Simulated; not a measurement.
Family: paddlewheels M2(formate)4. Isolated molecules, 0 K electronic values unless said otherwise. Each species was relaxed from one start; no search for lower structures was made at this level. Multiplicities of some members were assumed. In the def2 sets, heavy atoms carry core potentials.

The numbers are results of an electronic-structure code with r2SCAN-D4/def2-TZVP // r2SCAN-D4/def2-SVP, not measurements.

```csv
species,dipole moment (D),HOMO (eV),HOMO–LUMO gap (eV)
"WW, multiplicity 1",[?],-4.35,[?]
"MoW, multiplicity 1",0.23,[?],2.52
"RhRh, multiplicity 1 (Rh2(HCO2)4)",0.00,-5.35,1.36
"ZnZn, multiplicity 1 (Zn2(HCO2)4)",0.00,-7.02,5.80
```

Question: What belongs in the gaps?

Answer: 
- WW, multiplicity 1, dipole moment (D): 0.00
- WW, multiplicity 1, HOMO–LUMO gap (eV): 2.69
- MoW, multiplicity 1, HOMO (eV): -4.54
